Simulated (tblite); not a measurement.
C4H9F3GeO.
Bonds: F1–C2, C2–C3, C3–F4, C3–F5, C3–C6, C6–O7, O7–C8, C8–Ge9. Hydrogens: H10, H11 on C2; H12, H13 on C6; H14, H15 on C8; H16, H17, H18 on Ge9.

Computed with GFN2-xTB (tblite), gas phase: L-BFGS steps from a force-field or distance-geometry start until the largest atomic force falls under 0.01 eV/Å.

Step 3: E = -906.5848 eV
```
atom  x, y, z in Å  |  force x, y, z in eV/Å
F1      1.5230    2.0216   -0.5093   -0.052   0.002  -0.084
C2      2.2322    0.8597   -0.5811   -0.062   0.039   0.071
C3      1.8366   -0.0631    0.5635    0.108  -0.152  -0.108
F4      2.5814   -1.1965    0.4314   -0.004  -0.041   0.122
F5      2.2117    0.4869    1.7477    0.066  -0.046   0.135
C6      0.3579   -0.3881    0.6271    0.027  -0.029  -0.158
O7     -0.0950   -0.9482   -0.5691   -0.263  -0.012   0.122
C8     -1.4858   -1.1951   -0.4222    0.030   0.450   0.063
Ge9    -2.5409    0.4857   -0.0658    0.116  -0.255  -0.022
H10     2.0096    0.3609   -1.5226   -0.043   0.013  -0.163
H11     3.2909    1.0910   -0.4818    0.186   0.139  -0.090
H12     0.1773   -1.0855    1.4494    0.058  -0.048   0.271
H13    -0.1814    0.5529    0.8076    0.168  -0.002   0.308
H14    -1.8295   -1.6726   -1.3279    0.050  -0.163  -0.257
H15    -1.6571   -1.8729    0.4219    0.054  -0.212  -0.051
H16    -1.6789    1.7168   -0.1023   -0.328  -0.039  -0.182
H17    -3.0953    0.3175    1.3157   -0.087   0.175  -0.007
H18    -3.6653    0.5353   -1.0433   -0.026   0.181   0.029
```

Step 4: E = -906.6065 eV
```
atom  x, y, z in Å  |  force x, y, z in eV/Å
F1      1.5224    2.0168   -0.5127   -0.086   0.096  -0.052
C2      2.2350    0.8590   -0.5807   -0.010   0.053  -0.038
C3      1.8355   -0.0635    0.5601    0.167  -0.154   0.012
F4      2.5788   -1.1927    0.4388    0.101  -0.216   0.028
F5      2.2150    0.4797    1.7482    0.001   0.023   0.121
C6      0.3586   -0.3925    0.6251    0.031  -0.014   0.048
O7     -0.1009   -0.9495   -0.5665   -0.146   0.062   0.069
C8     -1.4896   -1.1879   -0.4227   -0.065   0.138  -0.023
Ge9    -2.5475    0.4879   -0.0632    0.210  -0.364  -0.072
H10     2.0071    0.3649   -1.5253    0.006  -0.009  -0.123
H11     3.2962    1.0977   -0.4862    0.070   0.079  -0.076
H12     0.1796   -1.0835    1.4587    0.088  -0.037   0.144
H13    -0.1698    0.5492    0.8208    0.062   0.070   0.244
H14    -1.8247   -1.6775   -1.3342    0.069  -0.015  -0.078
H15    -1.6528   -1.8796    0.4170    0.001  -0.107  -0.095
H16    -1.6950    1.7110   -0.1101   -0.210   0.080  -0.167
H17    -3.0960    0.3247    1.3099   -0.140   0.150   0.125
H18    -3.6605    0.5421   -1.0379   -0.150   0.166  -0.067
```

Step 5: E = -906.6225 eV
```
atom  x, y, z in Å  |  force x, y, z in eV/Å
F1      1.5204    2.0151   -0.5161   -0.075   0.092  -0.022
C2      2.2371    0.8594   -0.5816    0.026   0.036  -0.093
C3      1.8377   -0.0663    0.5583    0.154  -0.105   0.080
F4      2.5790   -1.1942    0.4445    0.150  -0.269  -0.030
F5      2.2171    0.4749    1.7505   -0.034   0.035   0.058
C6      0.3595   -0.3959    0.6253    0.040   0.012   0.194
O7     -0.1073   -0.9491   -0.5636   -0.005   0.130   0.042
C8     -1.4938   -1.1817   -0.4235   -0.077  -0.178  -0.070
Ge9    -2.5487    0.4831   -0.0627    0.126  -0.297  -0.077
H10     2.0057    0.3677   -1.5292    0.045  -0.005  -0.059
H11     3.3008    1.1037   -0.4907   -0.038   0.039  -0.070
H12     0.1829   -1.0826    1.4675    0.105  -0.028   0.036
H13    -0.1605    0.5478    0.8346    0.015   0.083   0.182
H14    -1.8199   -1.6807   -1.3395    0.070   0.092   0.037
H15    -1.6498   -1.8860    0.4114   -0.048  -0.028  -0.122
H16    -1.7101    1.7086   -0.1187   -0.124   0.131  -0.153
H17    -3.0991    0.3326    1.3081   -0.146   0.127   0.158
H18    -3.6598    0.5499   -1.0354   -0.182   0.135  -0.090
```

Q: Estimate the geometry and energy of step 6. (The exact step hangs on the optimiser's Hessian estimate; all steps are aligned on step 5, rigid shifts and turns removed.)

A: E = -906.6401 eV, largest force 0.440 eV/Å
```
atom  x, y, z in Å  |  force x, y, z in eV/Å
F1      1.5168    2.0144   -0.5204   -0.036   0.026   0.015
C2      2.2397    0.8606   -0.5841    0.037  -0.012  -0.092
C3      1.8432   -0.0715    0.5576    0.099  -0.039   0.102
F4      2.5822   -1.2011    0.4505    0.146  -0.215  -0.073
F5      2.2191    0.4698    1.7541   -0.037   0.022  -0.032
C6      0.3615   -0.3991    0.6291    0.055   0.048   0.277
O7     -0.1147   -0.9458   -0.5591    0.153   0.187   0.037
C8     -1.4993   -1.1783   -0.4254    0.006  -0.432  -0.084
Ge9    -2.5484    0.4721   -0.0637   -0.069  -0.094  -0.049
H10     2.0049    0.3709   -1.5348    0.079   0.003   0.017
H11     3.3054    1.1117   -0.4975   -0.140   0.005  -0.063
H12     0.1889   -1.0824    1.4786    0.111  -0.035  -0.063
H13    -0.1491    0.5475    0.8543   -0.013   0.068   0.111
H14    -1.8131   -1.6829   -1.3456    0.048   0.156   0.082
H15    -1.6475   -1.8940    0.4024   -0.105   0.005  -0.104
H16    -1.7302    1.7083   -0.1319   -0.045   0.129  -0.132
H17    -3.1056    0.3443    1.3090   -0.119   0.097   0.125
H18    -3.6626    0.5617   -1.0341   -0.167   0.082  -0.073
```

The energy changes by -0.0176 eV. The first-order estimate −F·Δx gives -0.0248 eV and the mean of the old and new forces, exact on a quadratic surface, -0.0176 eV. The step makes an angle of 52° with the force vector and moves no atom by more than 0.024 Å.

What follows is the cost of the whole relaxation. The run took 1.8 s wall on Arm Neoverse N1, one thread, on a shared host.
